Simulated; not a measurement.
C4H7FSi, SMILES `CC(F)C1=C[SiH2]1` at its PBE0-D4/def2-TZVP geometry, where that method's forces vanish. The species carries charge 0 and has multiplicity 1.

```xyz
13

C    -0.3978    1.4838   -1.1237
C    -0.4351   -0.0227   -1.0044
F     0.3579   -0.5701   -2.0054
C     0.0215   -0.5052    0.3172
C    -0.2738   -0.2906    1.5989
Si    1.0512   -1.5032    1.4214
H     0.6186    1.8490   -0.9679
H    -0.7387    1.7920   -2.1132
H    -1.0485    1.9327   -0.3708
H    -1.4525   -0.3935   -1.1819
H    -0.9782    0.3293    2.1408
H     0.8090   -2.9537    1.6077
H     2.4663   -1.1478    1.6814
```

(1) What forces (eV/Å) does r2SCAN-D4/def2-TZVPP give on these atoms? (Estimate.)

Results:

(1) The calculation gave: 
```
C1   0.000  0.150 -0.021
C2  -0.231  0.052  0.221
F3   0.221 -0.139 -0.291
C4   0.006 -0.001 -0.100
C5  -0.064  0.060  0.144
Si6  0.110 -0.105  0.056
H7  -0.013 -0.015  0.000
H8   0.006 -0.009  0.016
H9   0.011 -0.006 -0.008
H10 -0.022 -0.008 -0.010
H11 -0.008  0.006 -0.001
H12  0.000  0.016 -0.003
H13 -0.016 -0.001 -0.005
```

Wall-clock times of runs on this molecule (13 atoms): PBE0-D4/def2-TZVPP single point, 3.2 s; r2SCAN-D4/def2-TZVPP single point, 4 s; PBE0-D4/def2-TZVP relaxation, 23 s. They ran on 4 threads of Intel Xeon Platinum 8488C. The hosts were shared, and the program was a development build.
